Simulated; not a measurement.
C10H7F3O2, SMILES `O=C(/C=C(\O)c1ccccc1)C(F)(F)F`, relaxed with RKS PBE-D4/def2-SVP from a rough embedded geometry. The force threshold is 0.03 eV/Å; the program also tests the step.

Charge 0, multiplicity 1.

Start:

```xyz
22

O    -1.510   -0.775   -3.645
C    -1.734   -0.406   -2.512
C    -0.561   -0.336   -1.588
C    -0.629    0.040   -0.209
O    -1.748    0.435    0.356
C     0.619    0.068    0.544
C     1.682    0.881    0.236
C     2.841    0.888    1.050
C     2.887    0.105    2.136
C     1.822   -0.742    2.465
C     0.678   -0.747    1.661
C    -3.172   -0.068   -2.033
F    -4.024   -0.230   -3.087
F    -3.307    1.240   -1.671
F    -3.599   -0.885   -1.041
H     0.351   -0.618   -1.999
H    -1.513    0.809    1.260
H     1.651    1.560   -0.663
H     3.666    1.528    0.747
H     3.823    0.105    2.718
H     1.926   -1.395    3.325
H    -0.147   -1.459    1.950
```

```csv
step,energy (eV),largest force (eV/Å),largest move (Å)
1,-22686.5465,4.256,0.000
2,-22687.0899,1.252,0.115
3,-22687.1793,0.363,0.110
4,-22687.1996,0.336,0.067
5,-22687.2130,0.246,0.078
6,-22687.2282,0.330,0.195
7,-22687.2376,0.177,0.027
8,-22687.2443,0.091,0.067
9,-22687.2460,0.041,0.068
10,-22687.2463,0.020,0.015
```

End:

```xyz
22

O    -1.491   -0.297   -3.769
C    -1.714   -0.187   -2.568
C    -0.631   -0.170   -1.587
C    -0.642   -0.081   -0.216
O    -1.795   -0.105    0.483
C     0.607   -0.002    0.579
C     1.758    0.650    0.084
C     2.919    0.727    0.862
C     2.952    0.156    2.146
C     1.815   -0.495    2.648
C     0.651   -0.573    1.873
C    -3.203   -0.044   -2.122
F    -4.005   -0.001   -3.195
F    -3.397    1.095   -1.414
F    -3.586   -1.092   -1.357
H     0.353   -0.254   -2.069
H    -1.606    0.168    1.402
H     1.727    1.123   -0.908
H     3.805    1.245    0.465
H     3.866    0.219    2.755
H     1.838   -0.957    3.647
H    -0.220   -1.125    2.261
```

It took 9 s on 11 threads of an AMD EPYC 7R13 on a shared host and a whole NVIDIA H100 80 GB, with 0.94 GiB of host memory at the peak.
